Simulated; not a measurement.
## Four-centre ligand exchange

Start structure (TiH3Cl3O, singlet), relaxed at PBE0-D4/def2-TZVP:

| atom | x (Å) | y (Å) | z (Å) |
| --- | --- | --- | --- |
| Ti1 | -0.9204 | -0.0731 | -0.3943 |
| O2 | -0.3842 | -0.6322 | 1.1696 |
| Cl3 | 0.3467 | -0.9296 | -1.9491 |
| Cl4 | -2.9625 | -0.7585 | -0.7189 |
| Cl5 | -0.8425 | 2.1043 | -0.4597 |
| H6 | 2.4590 | 1.0194 | 0.5939 |
| H7 | 2.6473 | 0.6398 | -0.0206 |
| H8 | -0.3432 | -1.3700 | 1.7792 |

The step: TiHCl₃O ([OH][Ti]([Cl])([Cl])[Cl]) + H₂ → TiHCl₃ ([Cl][TiH]([Cl])[Cl]) + H₂O (still joined by a long Ti–O bond); bonds formed: Ti1–H7, O2–H6; bonds broken: H6–H7; bonds weakened to dative contacts: Ti1–O2. Basis: def2-TZVPP and def2-QZVPP; cores frozen in the correlated methods. Extrapolation: Hartree–Fock as exp(−7.88 √X), correlation as X^−2.97. Energies below are by CCSD(T) at an estimated basis limit (MP2 extrapolated from triple and quadruple zeta, plus CCSD(T) − MP2 in triple zeta).

Problem. What are the electronic barrier and the energy of the step, from the start structure to the end structure? (To be estimated.)

Solution. The calculation gives: Barrier 37.65 kcal/mol; step energy 20.32 kcal/mol (uphill); reverse barrier, their difference, 17.32 kcal/mol. Barrier and step energy count from the start structure, the reverse barrier from the end structure.

The saddle point: One imaginary mode of 1243i cm⁻¹.
```
  pair  start (Å)  saddle (Å)  end (Å)
Ti1–H7       3.66        1.85     1.67
 O2–H6       3.34        1.23     0.96
Ti1–O2       1.75        2.00     2.21
 H6–H7       0.75        1.01     2.28
```

Zero-point energy (harmonic, PBE0-D4): ZPE is 17.32 kcal/mol at the start and 20.04 kcal/mol at the saddle, so the barrier goes from 37.65 to 40.37 kcal/mol.

T1 diagnostic: at most 0.026. The T1 diagnostic is large here, which may signal multireference character or strong orbital relaxation, so CCSD(T) is less sure. The restricted Hartree–Fock reference is unstable towards an unrestricted one at one or more of these structures.

Labels in which every atom is bracketed show which atoms are joined, not bond orders.

For scale, one of the runs: CCSD(T)/def2-TZVPP, 263 basis functions, launched by `dft run in.yaml --threads 8 --pin off --events-out ev --progress --plain --max-ram 19148MiB`. Hardware: 8 CPU threads of an Arm Neoverse V2, shared host. Wall time 3.1 min; peak host memory 6.3 GiB.
